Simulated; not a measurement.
`C[Se]B(F)F` + `O[SiH2]F` → `C[Se][SiH](O)F` + `FBF`  (formal exchange of groups at the Se–B bond)

Program: an electronic-structure code. Geometries: PBE0-D4/def2-TZVP. ΔE: electronic, gas phase. CCSD(T)/CBS is the MP2 limit (def2-TZVPP, def2-QZVPP) plus CCSD(T) − MP2 in def2-TZVPP, frozen cores. This one scheme is used for every species. For Se outer-core shells are correlated without core-valence functions, which leaves a few kJ/mol of doubt a bond. Scalar relativity is left out up to krypton. One conformer a species, not always the lowest.

```json
{"level": "HF/CBS(def2)", "ΔE (kJ/mol)": "-12.2"}
{"level": "CCSD/CBS(def2)", "ΔE (kJ/mol)": "-14.3"}
```

(1) What does CCSD(T)/CBS give? (An estimate is asked.)

Largest T1 diagnostic among the species: 0.013.

## Answers

(1) The program gave: -14.5 kJ/mol. The listed levels differ from it by 2.3, 0.2 kJ/mol.

The D4 term adds −5.4 kJ/mol with B3LYP and −3.1 kJ/mol with PBE0; it sums over pairs of atoms, weighted by their polarisabilities, and B3LYP, whose exchange is more repulsive, gets the larger term.

B3LYP here is the variant with VWN-RPA as its local correlation; programs differ in this.

CCSD(T)/CBS has its own doubt, a few kJ/mol and more with outer-core shells, so smaller differences from it don't rank the levels.

Wall times of runs on species here (4 to 10 atoms): PBE0-D4/def2-TZVPP single point (4 runs), 0.6 to 3.2 s each; CCSD(T)/def2-TZVPP single point (4 runs), 4.1 s to 3.9 min each. They ran on 2 to 4 threads of Arm Neoverse V1 or Arm Neoverse V2 (where recorded). Some hosts were shared, so the times are rough. The program was a development build.
